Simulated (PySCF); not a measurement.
**Telling isomers of C5H3FN2O apart by NMR**

Theoretical values (PySCF 2.14): NMR shieldings at PBE0/pcSseg-1/GIAO, structure optimised with GFN2-xTB, couplings computed with B3LYP/pcJ-1 (spin–dipole term left out of most H,H and C,H couplings). In vacuum, non-relativistic Hamiltonian, single conformer, one averaged value for each set of equivalent atoms.

Chemical shifts δ = σref − σ; TMS for ¹H, ¹³C, all at this level. Multiplet labels drop J under 1 Hz and among equivalent protons, and merge close values. Unscaled 3J(H,H) run several per cent high. Splittings of carbon signals by F and P are missing where no couplings were computed. Where no couplings were computed, multiplicities follow the n + 1 count of equivalent neighbours, and m marks all less simple cases (inequivalent or close neighbours, rings, F or P nearby). One-bond C–F couplings are unscaled and too large by tens of Hz. Shifts are as computed. Against solution values, carbons near 30 ppm lie about +3 ppm off and those near 130 ppm about +5 ppm. Of 1211 compounds with measured shifts, 218 miss one by over three times the rms of a fit or turn the order of signals round; such compounds aren't used in these exercises.

(1) Tabulate the signals of `CO/C(C#N)=C(/F)C#N`, `Cc1nc(C#N)c(F)o1`, `O=Cc1cc(F)cnn1` and their relative energies.

(2) What is the quickest way to tell CO/C(C#N)=C(/F)C#N from O=Cc1cc(F)cnn1?

(3) What is the quickest way to tell CO/C(C#N)=C(/F)C#N from Cc1nc(C#N)c(F)o1?

(4) What is the quickest way to tell Cc1nc(C#N)c(F)o1 from O=Cc1cc(F)cnn1?

Answers

(1) 
| SMILES | carbon types | δC | δH | E rel. (kcal/mol) |
| --- | --- | --- | --- | --- |
| CO/C(C#N)=C(/F)C#N | 4×C 1×CH3 | 144.5, 143.2, 114.6, 113.8, 59.8 | 4.14 (s, 3H) | 38.9 |
| Cc1nc(C#N)c(F)o1 | 4×C 1×CH3 | 174.5, 155.8, 114.8, 96.5, 16.6 | 2.55 (s, 3H) | 0.0 |
| O=Cc1cc(F)cnn1 | 2×C 3×CH | 199.7, 172.8, 160.5, 147.7, 117.2 | 10.71 (d, 1H), 9.68 (dd, 1H), 8.00 (dd, 1H) | 12.3 |

Energies are electronic energies at PBE0/pcSseg-1 on these geometries, without zero-point or thermal terms, each for the one conformer computed, which needn't be the lowest.

(2) Both give the same number of carbon signals, but DEPT or the intensities differ. The first has a methyl carbon bonded to O (CH3) at 59.8 ppm, the second an aldehyde carbonyl carbon (CH) at 199.7 ppm. Their most deshielded carbons lie at 144.5 and 199.7 ppm. In the proton spectra the most deshielded non-exchanging signals are 4.14 (s, 3H) and 10.71 (d, J = 3.7 Hz, 1H).

(3) Both give the same number of carbon signals, with the same numbers of each carbon type, so the positions decide. The first has a methyl carbon bonded to O (CH3) at 59.8 ppm, the second a methyl carbon on an aromatic ring (CH3) at 16.6 ppm. Their most deshielded carbons lie at 144.5 and 174.5 ppm. In the proton spectra the most deshielded non-exchanging signals are 4.14 (s, 3H) and 2.55 (s, 3H).

(4) Both give the same number of carbon signals, but DEPT or the intensities differ. The first has a substituted aromatic carbon next to a ring nitrogen (C) at 96.5 ppm, the second an aldehyde carbonyl carbon (CH) at 199.7 ppm. Their most deshielded carbons lie at 174.5 and 199.7 ppm. In the proton spectra the most deshielded non-exchanging signals are 2.55 (s, 3H) and 10.71 (d, J = 3.7 Hz, 1H).

Wall times with 12 atoms in the input: PBE0/pcSseg-1 NMR shielding (3 runs), 26 to 32 s each; B3LYP/pcJ-1 indirect spin-spin coupling, 1.8 min. They ran on one thread of various Arm Neoverse and Intel Xeon processors (where recorded). This isn't a like-for-like benchmark. Some hosts were shared, so the times are rough.
